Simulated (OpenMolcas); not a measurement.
Pa3+ in a point-charge field

Pa3+ among 6 point charges of -2 e arranged as a trigonal antiprism (D3d), 2.56 Å from the ion, with a polar angle of 53.1° against the regular 54.74°.
```
   0.0000    2.0470    1.5373  -2.00
  -1.7728   -1.0235    1.5373  -2.00
   1.7728   -1.0235    1.5373  -2.00
   0.0000   -2.0470   -1.5373  -2.00
   1.7728    1.0235   -1.5373  -2.00
  -1.7728    1.0235   -1.5373  -2.00
```

- Program: OpenMolcas 26.06
- Method: SS-CASPT2, IPEA 0.25 Eh, imaginary shift 0.1 Eh (closed shells correlated: 6s 6p)
- Basis: ANO-RCC-VDZP [8s7p5d3f1g]
- Scalar Hamiltonian: DKH2, point nucleus
- Active space: 2 electrons in 7 orbitals (5f)
- State averaging: 2S+1 = 3 even, 21 roots; 2S+1 = 1 even, 28 roots kept (CI in the orbitals of an earlier block)
- Spin-orbit coupling: RASSI with atomic mean-field integrals over the reference wave functions

The lowest spin-free states (labels of D3, the rotations of D3d), above the lowest:

```
State  Degeneracy  E (cm-1)  Free-ion L (%)
   3E           2         0          H (99)
  3A2           1       130          H (94)
   3E           2       880          H (98)
  3A1           1      1050          H (96)
   3E           2      1260          H (82)
  3A2           1      2250          H (85)
   3E           2      2460          H (97)
  1A1           1      4130          G (94)
   1E           2      4420          G (97)
  1A2           1      4450          G (96)
  3A2           1      4550          F (80)
  3A2           1      4880          F (98)
   3E           2      4960          F (97)
  3A1           1      4970          F (96)
   1E           2      5110          G (98)
   3E           2      5190          F (79)
   1E           2      6520          G (98)
  1A1           1      6600          G (99)
  1A1           1      9840          D (96)
   1E           2     10130          D (93)
```

The lowest levels with spin-orbit coupling:

```json
{"E (cm-1)": "0", "Degeneracy": "1", "Label": "A1", "2S+1": "3", "J": "3.97", "|mJ| (%)": "3 (82)", "g": ""}
{"E (cm-1)": "520", "Degeneracy": "1", "Label": "A2", "2S+1": "3", "J": "3.99", "|mJ| (%)": "3 (99)", "g": ""}
{"E (cm-1)": "650", "Degeneracy": "2", "Label": "E", "2S+1": "3", "J": "3.98", "|mJ| (%)": "4 (56)", "g": "0.00 0.00 3.64"}
{"E (cm-1)": "880", "Degeneracy": "2", "Label": "E", "2S+1": "3", "J": "3.91", "|mJ| (%)": "2 (77)", "g": "0.00 0.00 1.10"}
{"E (cm-1)": "1930", "Degeneracy": "2", "Label": "E", "2S+1": "3", "J": "3.90", "|mJ| (%)": "1 (72)", "g": "0.00 0.00 2.20"}
{"E (cm-1)": "2400", "Degeneracy": "1", "Label": "A1", "2S+1": "3", "J": "3.94", "|mJ| (%)": "0 (82)", "g": ""}
{"E (cm-1)": "4720", "Degeneracy": "1", "Label": "A1", "2S+1": "3", "J": "3.58", "|mJ| (%)": "0 (55)", "g": ""}
{"E (cm-1)": "4950", "Degeneracy": "2", "Label": "E", "2S+1": "3", "J": "3.79", "|mJ| (%)": "2 (56)", "g": "0.00 0.00 4.43"}
{"E (cm-1)": "5280", "Degeneracy": "2", "Label": "E", "2S+1": "3", "J": "4.64", "|mJ| (%)": "4 (76)", "g": "0.00 0.00 5.85"}
{"E (cm-1)": "5450", "Degeneracy": "2", "Label": "E", "2S+1": "3", "J": "3.67", "|mJ| (%)": "1 (67)", "g": "0.00 0.00 0.21"}
{"E (cm-1)": "5490", "Degeneracy": "1", "Label": "A2", "2S+1": "3", "J": "4.92", "|mJ| (%)": "3 (86)", "g": ""}
{"E (cm-1)": "6170", "Degeneracy": "2", "Label": "E", "2S+1": "3", "J": "3.84", "|mJ| (%)": "2 (50)", "g": "0.00 0.00 5.61"}
{"E (cm-1)": "6200", "Degeneracy": "1", "Label": "A1", "2S+1": "3", "J": "3.88", "|mJ| (%)": "3 (54)", "g": ""}
{"E (cm-1)": "6440", "Degeneracy": "2", "Label": "E", "2S+1": "3", "J": "4.54", "|mJ| (%)": "2 (66)", "g": "0.00 0.00 3.08"}
{"E (cm-1)": "6850", "Degeneracy": "1", "Label": "A2", "2S+1": "3", "J": "4.74", "|mJ| (%)": "0 (69)", "g": ""}
{"E (cm-1)": "6970", "Degeneracy": "2", "Label": "E", "2S+1": "3", "J": "4.35", "|mJ| (%)": "1 (77)", "g": "0.00 0.00 2.08"}
{"E (cm-1)": "8120", "Degeneracy": "1", "Label": "A1", "2S+1": "3 (56 %)", "J": "4.35", "|mJ| (%)": "3 (76)", "g": ""}
{"E (cm-1)": "8500", "Degeneracy": "1", "Label": "A2", "2S+1": "3 (68 %)", "J": "4.45", "|mJ| (%)": "3 (67)", "g": ""}
{"E (cm-1)": "8550", "Degeneracy": "2", "Label": "E", "2S+1": "3 (66 %)", "J": "4.26", "|mJ| (%)": "4 (61)", "g": "0.00 0.00 5.27"}
{"E (cm-1)": "8890", "Degeneracy": "1", "Label": "A1", "2S+1": "3", "J": "4.08", "|mJ| (%)": "3 (70)", "g": ""}
```

Powder χT (cm3 K/mol): 0.00716 at 2 K, 0.0358 at 10 K, 0.179 at 50 K, 0.358 at 100 K, 0.707 at 200 K, 0.991 at 300 K. The effective moment at 300 K is 2.828 √(χT) = 2.82 μB.

Hund's rules give f2 the level 3H4 with g = 0.800, so an isolated free-ion multiplet has χT = g² J(J+1) / 8 = 1.600 cm3 K/mol. The computed 0.991 at 300 K differs by -38 %, through the field's splitting, the mixing of terms and any other multiplet in reach.

Roots that are degenerate in the reference are averaged as groups; the widest CASPT2 spread within a group is 220 cm-1 (the 2-fold group of multiplicity 3 near 16100 cm-1 above the lowest state of its run). Shifts and gaps below about the spread of the groups concerned are not significant. Over all roots computed the reference weight is 0.82 to 0.94; the roots of lowest weight are the least certain, and an intruder state may touch them. Point charges carry no covalency, so the field is a model and not that of real ligands. No measured value stands beside these numbers.

With an even number of electrons the g values are those of a degenerate or nearly degenerate non-Kramers pair.

Run time: the OpenMolcas run behind this needed 14 s of wall time on one thread (processor not recorded). Command: `OMP_NUM_THREADS=1 MOLCAS_MEM=2252 MOLCAS_PROJECT=a pymolcas a.inp > a.log`.
